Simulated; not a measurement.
Consider the cleavage of the Si–Si bond: `[SiH3][SiH2][SiH2][SiH3]` + `N=C(O)F` → `O/C(F)=N/[SiH3]` + `[SiH3][SiH2][SiH3]`.

Calculated with an electronic-structure code (gas phase, PBE0-D4/def2-TZVP geometries, no zero-point term in ΔE). CCSD(T)/CBS adds triple-zeta CCSD(T) − MP2 to the extrapolated MP2 energy (def2 sets, frozen cores). Functionals use def2-TZVPP. Each species was taken in one conformer, which may not be the lowest.

```tsv
species	CAM-B3LYP-D4 energy (Eh)
`[SiH3][SiH2][SiH2][SiH3]`	-1164.02908
`N=C(O)F`	-269.15922
`O/C(F)=N/[SiH3]`	-559.89028
`[SiH3][SiH2][SiH3]`	-873.31588
```

Problem. Work out ΔE.

Solution. ΔE = (-559.89028) + (-873.31588) − (-1164.02908) − (-269.15922) = -0.01786 Eh = -46.9 kJ/mol. CCSD(T)/CBS gives -39.7 kJ/mol.

Problem. What do rigid-rotor, harmonic-oscillator terms from PBE0-D4/def2-TZVP frequencies (298.15 K, 1 bar) make of the CCSD(T)/CBS value? (An estimate is asked.)

Solution. The calculation gave: ΔZPE = -5.6 kJ/mol, ΔH = -45.5 kJ/mol, ΔS = -1 J/(mol·K), ΔG = -45.2 kJ/mol. Modes under 50 cm⁻¹ make the entropy rough.

Largest T1 diagnostic among the species: 0.014.

From PBE to PBE0 (25 % exact exchange), in def2-TZVPP and without D4, ΔE moves by −4.0 kJ/mol. In def2-TZVPP, CCSD(T) changes the Hartree–Fock value by +22.1 kJ/mol (the triples alone add +2.4 kJ/mol) and MP2 changes it by +13.9 kJ/mol. The D4 term adds +5.3 kJ/mol with B3LYP and +3.3 kJ/mol with PBE0; it sums over pairs of atoms, weighted by their polarisabilities, and B3LYP, whose exchange is more repulsive, gets the larger term.

B3LYP here is the variant with VWN-RPA as its local correlation; programs differ in this.

Wall-clock times of runs on species here (6 to 14 atoms): PBE0-D4/def2-TZVPP single point (4 runs), 1.2 to 4 s each; B3LYP-D4/def2-TZVPP single point (4 runs), 1.7 to 7 s each; PBE0-D4/def2-TZVP relaxation (4 runs), 7.5 s to 2.5 min each; PBE0-D4/def2-TZVP vibrational analysis (4 runs), 36 s to 3.4 min each. They ran on 2 to 4 threads of various AMD EPYC, Arm Neoverse and Intel Xeon processors. The hosts were shared with other jobs. The program was a development build.
